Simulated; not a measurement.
Reactions of C3H7NS, SMILES `CN1CSC1`.

Computed with an electronic-structure code on PBE0-D4/def2-TZVP structures; ΔE is electronic, products minus reactants. CCSD(T)/CBS is the MP2 limit (def2-TZVPP, def2-QZVPP) plus CCSD(T) − MP2 in def2-TZVPP, frozen cores. This one scheme is used for every species, atoms too. Double bonds are as drawn, so ΔE can hold a change between cis and trans. Functionals use def2-TZVPP. No spin–orbit coupling; open shells (•) take unrestricted orbitals. Spin–orbit coupling would lower the free atoms: a little for C, S. For Br, Mg outer-core shells are correlated without core-valence functions, so the limit isn't a true one: a few kJ/mol of doubt a bond, and 10 to 20 or more in all where bonds break to atoms. Scalar relativity is left out up to krypton. One conformer a species, not always the lowest.

| reaction | CCSD/CBS(def2) (kJ/mol) | PBE-D4 (kJ/mol) | CCSD(T)/CBS(def2) (kJ/mol) |
| --- | --- | --- | --- |
| `CN1CSC1` → 3 C• + 7 H• + N• + S• | 4414 | 4631 | 4490 |
| `CN1CSC1` → `CCNC=S` | -108 | -119 | -110 |
| `CN1CSC1` → `N/C=C/CS` | -66 | -67 | -66 |
| `CN1CSC1` → `[CH2]` (triplet) + `C1NCS1` | 412 | 432 | 424 |
| `CN1CSC1` + `[MgH][Br]` → `[CH3][Mg][Br]` + `C1NCS1` | -49 | -41 | -49 |
| `CN1CSC1` → `CNC(C)=S` | -115 | -127 | -118 |
| `CN1CSC1` + `[CH2]1O[SiH2][AlH]1` → `[CH3][Al]1[CH2]O[SiH2]1` + `C1NCS1` | -60 | -59 | -59 |
| `CN1CSC1` → `CNCC=S` | -19 | -12 | -21 |
| `CN1CSC1` → `C/C(S)=C/N` | -85 | -92 | -87 |

Largest T1 diagnostic: 0.015, for `CNC(C)=S`.

Wall-clock times of runs on species here (3 to 12 atoms): PBE-D4/def2-TZVPP single point (12 runs), 0.5 to 3.6 s each; CCSD(T)/def2-TZVPP single point (12 runs), 1 s to 3.5 min each. They ran on 2 to 4 threads of various AMD EPYC, Arm Neoverse and Intel Xeon processors (where recorded). Some hosts were shared with other jobs. The program was a development build.
